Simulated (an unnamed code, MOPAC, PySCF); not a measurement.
A series of substituents X on one scaffold: HS-X. All species are isolated molecules in the gas phase. One relaxed conformer stands for each flexible species; it need not be the lowest. Strings in code marks are SMILES.

Quantity: vertical ionisation energy (energy after one electron is removed minus that of the parent at the parent's geometry), in eV.

Level 1: B3LYP-D3(BJ)/def2-TZVP (PySCF)
Level 2: PBE-D3(BJ)/def2-TZVP // B3LYP-D3(BJ)/def2-TZVP (PySCF)
Level 3: frozen-core MP2/cc-pVTZ // B3LYP-D3(BJ)/def2-TZVP (unnamed code)
Level 4: minus the HOMO energy of PM3 // B3LYP-D3(BJ)/def2-TZVP (MOPAC)

| species | level 1 | level 2 | level 3 | level 4 |
|---|---|---|---|---|
| `[C-]#[N+]S` | 10.45 | 10.35 | 10.65 | 9.89 |
| `NS` | 9.73 | 9.60 | 9.71 | 9.42 |
| `N#CCS` | 10.15 | 9.97 | 10.21 | 9.88 |
| `OCS` (H–O–C–S torsion 52°, O–C–S–H torsion 65°) | 9.68 | 9.43 | 9.81 | 9.67 |
| `FC(F)S` (F–C–S–H torsion 68°) | 10.49 | 10.31 | 10.49 | 10.16 |
